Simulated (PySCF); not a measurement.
Someone meant to run PySCF with CAMB3LYP/6-31G on HBCl, charge +1, singlet, at a GFN2-xTB geometry (a state made from the parent by changing its charge).

Input for PySCF:
```python
from pyscf import gto, scf, dft

mol = gto.M(
    atom='''
B    -0.00000000   -0.00000000   -1.06806587
Cl    0.00000000    0.00000000    0.44524708
H    -0.00000000   -0.00000000   -2.22887096
''',
    basis='6-31g',
    charge=1,
    verbose=3,
)

mf = dft.RKS(mol)
mf.xc = 'camb3lyp'
mf.omega = 0
mf.kernel()
```

Output, abridged:

```
converged SCF energy = -498.044816343833
```

Q: Why isn't this the intended calculation, and what should change?

A: mf.omega = 0 was set on a range-separated functional. The run ends without an error, but with the wrong result: -498.04482 Eh against -485.22928 Eh for the correct input (-12.82 Eh). Mend: drop the line.
```diff
 mf.xc = 'camb3lyp'
-mf.omega = 0
 mf.kernel()
```
